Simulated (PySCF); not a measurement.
## 2-ethoxyethyl acetate (SMILES CCOCCOC(C)=O)

Molfile (atoms numbered from 1):
```
C6H12O3
     RDKit          3D

 21 20  0  0  0  0  0  0  0  0999 V2000
   -3.1381    0.4756    0.5962 C   0  0  0  0  0  0  0  0  0  0  0  0
   -2.6161   -0.6856   -0.2469 C   0  0  0  0  0  0  0  0  0  0  0  0
   -1.6103   -0.3349   -1.1788 O   0  0  0  0  0  0  0  0  0  0  0  0
   -0.4257    0.2171   -0.6662 C   0  0  0  0  0  0  0  0  0  0  0  0
    0.4034   -0.7606    0.1833 C   0  0  0  0  0  0  0  0  0  0  0  0
    1.5810   -0.1239    0.6673 O   0  0  0  0  0  0  0  0  0  0  0  0
    2.6353   -0.0600   -0.1600 C   0  0  0  0  0  0  0  0  0  0  0  0
    3.7814    0.6646    0.4939 C   0  0  0  0  0  0  0  0  0  0  0  0
    2.6470   -0.5245   -1.2672 O   0  0  0  0  0  0  0  0  0  0  0  0
   -2.3962    0.8078    1.3186 H   0  0  0  0  0  0  0  0  0  0  0  0
   -4.0227    0.1530    1.1384 H   0  0  0  0  0  0  0  0  0  0  0  0
   -3.4053    1.3117   -0.0455 H   0  0  0  0  0  0  0  0  0  0  0  0
   -2.2711   -1.4977    0.4080 H   0  0  0  0  0  0  0  0  0  0  0  0
   -3.4213   -1.0741   -0.8754 H   0  0  0  0  0  0  0  0  0  0  0  0
    0.1574    0.4933   -1.5488 H   0  0  0  0  0  0  0  0  0  0  0  0
   -0.6226    1.1232   -0.0765 H   0  0  0  0  0  0  0  0  0  0  0  0
   -0.1400   -1.0724    1.0775 H   0  0  0  0  0  0  0  0  0  0  0  0
    0.6722   -1.6333   -0.4203 H   0  0  0  0  0  0  0  0  0  0  0  0
    3.5843    0.8031    1.5516 H   0  0  0  0  0  0  0  0  0  0  0  0
    4.6980    0.1005    0.3449 H   0  0  0  0  0  0  0  0  0  0  0  0
    3.9003    1.6340    0.0145 H   0  0  0  0  0  0  0  0  0  0  0  0
  1  2  1  0
  2  3  1  0
  3  4  1  0
  4  5  1  0
  5  6  1  0
  6  7  1  0
  7  8  1  0
  7  9  2  0
  1 10  1  0
  1 11  1  0
  1 12  1  0
  2 13  1  0
  2 14  1  0
  4 15  1  0
  4 16  1  0
  5 17  1  0
  5 18  1  0
  8 19  1  0
  8 20  1  0
  8 21  1  0
M  END
```

Computed, not measured: GIAO PBE0/pcSseg-1 magnetisability, rotational g tensor and spin-rotation constants, non-relativistic, gas phase in PySCF. Geometry: GFN2-xTB.

Problem. Give the nuclear spin-rotation constants along the inertial axes (H = +C I·J) beside the isotropic shieldings.

Solution. Rotational constants 4.4169, 0.6561, 0.6134 GHz. A star marks the isotopologue with that one atom substituted, in its own axes.
```tsv
atom	isotope	Caa (kHz)	Cbb (kHz)	Ccc (kHz)	mean (kHz)	σ (ppm)
H10	1H	-0.181	-0.024	-0.069	-0.091	30.0
H11	1H	-0.087	-0.064	-0.056	-0.069	30.9
H12	1H	-0.462	-0.071	0.007	-0.175	30.6
H13	1H	-0.362	-0.064	0.018	-0.136	27.9
H14	1H	-0.051	-0.025	-0.061	-0.046	27.8
H15	1H	-0.271	-0.023	-0.030	-0.108	27.6
H16	1H	-0.441	-0.002	-0.033	-0.158	28.1
H17	1H	-0.279	-0.025	-0.030	-0.111	27.6
H18	1H	-0.386	0.004	-0.035	-0.139	27.0
H19	1H	-0.486	0.015	-0.064	-0.178	29.7
H20	1H	-0.007	-0.068	-0.053	-0.043	29.7
H21	1H	-0.458	-0.079	0.020	-0.172	29.5
C1	13C*	0.679	0.089	0.070	0.279	173.1
C2	13C*	0.877	0.144	0.130	0.384	122.8
O3	17O*	-0.510	-0.035	-0.047	-0.197	296.7
C4	13C*	0.784	0.153	0.132	0.356	124.8
C5	13C*	0.837	0.146	0.129	0.371	125.2
O6	17O*	-0.937	-0.196	-0.090	-0.408	128.9
C7	13C*	2.289	0.218	0.177	0.895	10.7
C8	13C*	0.592	0.091	0.104	0.262	164.2
O9	17O*	-2.148	-0.408	-0.067	-0.874	-99.0
```
For the geometry as given, no vibrational averaging.

Time and hardware: the PySCF run behind this (21 atoms in its input) needed 59 s of wall time on one thread of Arm Neoverse V2, with a peak memory of 0.95 GiB. The host was shared, so the time is rough.
